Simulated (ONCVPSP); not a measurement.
An odd input for ONCVPSP 4.0.1 (Pt (Z = 78))

Command:

```bash
oncvpsp.x < Pt.dat > Pt.out
```

Input:

```
# ATOM AND REFERENCE CONFIGURATION
# atsym  z   nc   nv     iexc    psfile
  Pt 78.00   12    2  -116133      upf
#
#   n    l    f
    1    0    2.00
    2    0    2.00
    2    1    6.00
    3    0    2.00
    3    1    6.00
    3    2   10.00
    4    0    2.00
    4    1    6.00
    4    2   10.00
    4    3   14.00
    5    0    2.00
    5    1    6.00
    5    2    9.00
    6    0   15.00
#
# PSEUDOPOTENTIAL AND OPTIMIZATION
# lmax
    2
#
#   l,   rc,      ep,       ncon, nbas, qcut
    0    2.45    0.00    4    8    2.90
    1    2.30    0.03    4    7    4.20
    2    1.75    0.00    4    9   10.00
#
# LOCAL POTENTIAL
# lloc, lpopt,  rc(5),   dvloc0
    4    3    1.50    6.00
#
# VANDERBILT-KLEINMAN-BYLANDER PROJECTORs
# l, nproj, debl
    0    3    2.30
    1    2    2.30
    2    2    1.60
#
# MODEL CORE CHARGE
# icmod, fcfact, rcfact
    0    0.00    0.00
#
# LOG DERIVATIVE ANALYSIS
# epsh1, epsh2, depsh
   -2.00    5.00    0.02
#
# OUTPUT GRID
# rlmax, drl
    6.00    0.01
#
# TEST CONFIGURATIONS
# ncnf
    4
# nvcnf
#   n    l    f
    2
    5    2    9.00
    6    0    0.00
#
    2
    5    2    8.00
    6    0    0.00
#
    2
    5    2    7.00
    6    0    0.00
#
    2
    5    2    8.00
    6    0    2.00
#
```

This is an input that runs to its end, with one change: occupation of the last valence shell set to 15.00. The unchanged file is no sound one. Note: ghosts flagged at negative energy: p at -40.1 eV; GHOST(+) flagged for s at 158.4 eV. A true bound ghost makes a file unfit for plane-wave use.

Question: How does the run end?

Answer: The program refuses the input: "test_data: reference configuration is negative ion".

```
ONCVPSP  (Optimized Norm-Conservinng Vanderbilt PSeudopotential)
scalar-relativistic version 4.0.1

test_data: reference configuration is negative ion
ERROR: test_data found   1 ERROR; stopping
```
